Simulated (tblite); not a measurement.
Level: GFN2-xTB in tblite, geometry and Hessian alike; calculated harmonic values, unscaled, isolated species. This tight-binding method is rough: wavenumbers can miss measured ones by several per cent, in bad cases by 10 to 20. Modes of hydrogen on aluminium, boron and silicon can be 10 to 20 % off. One conformer each. Thermal functions are those of the rigid rotor and harmonic oscillator, without mixing of conformers.

Question: Order these by their ideal-gas entropy at 500 K and 1 bar, highest first (cal/(mol K)).
A. `BNBCOC`
B. `FC[C@@H]1O[C@@H]1F`
C. `CCC[C@@H]([SiH3])C[SiH3]`
D. `C[S@@](=O)[C@H]1OC[SiH2]1`
E. `[H]/N=C\[C@@H]1CCC[O+]1[AlH3-]`
F. `C([P@](=O)(O)CC=C)C#C`

Answer: C (135.4), F (134.2), E (121.7), D (117.1), A (105.8), B (91.0).

```csv
SMILES,atoms,mass (u),symmetry number,modes under 300 cm⁻¹,ZPE (kcal/mol),S translation (cal/(mol K)),S rotation,S vibration,S,Cp
CCC[C@@H]([SiH3])C[SiH3],23,132.08,1,10,117.2,43.1,31.5,60.7,135.4,67.6
C#CC[P@](=O)(O)CC=C,18,144.03,1,10,83.3,43.4,31.2,59.6,134.2,59.6
[H]/N=C\[C@@H]1CCC[O+]1[AlH3-],20,129.07,1,8,97.6,43.1,30.3,48.3,121.7,60.0
C[S@@](=O)[C@H]1OC[SiH2]1,15,136.00,1,6,65.5,43.2,29.8,44.0,117.1,49.8
BNBCOC,15,85.09,1,5,74.2,41.8,28.5,35.5,105.8,44.0
FC[C@@H]1O[C@@H]1F,10,94.02,1,3,42.9,42.1,28.2,20.7,91.0,31.1
```

Entropies and Cp are for 500 K and 1 bar.

Cost: 5 of the runs behind this (GFN2-xTB harmonic vibrations; inputs of 15 to 23 atoms) needed 0.44 to 3.7 s of wall time each (median 0.57 s), on one thread of various Arm Neoverse and Intel Xeon processors. The hosts were shared with other jobs, which can slow a run.
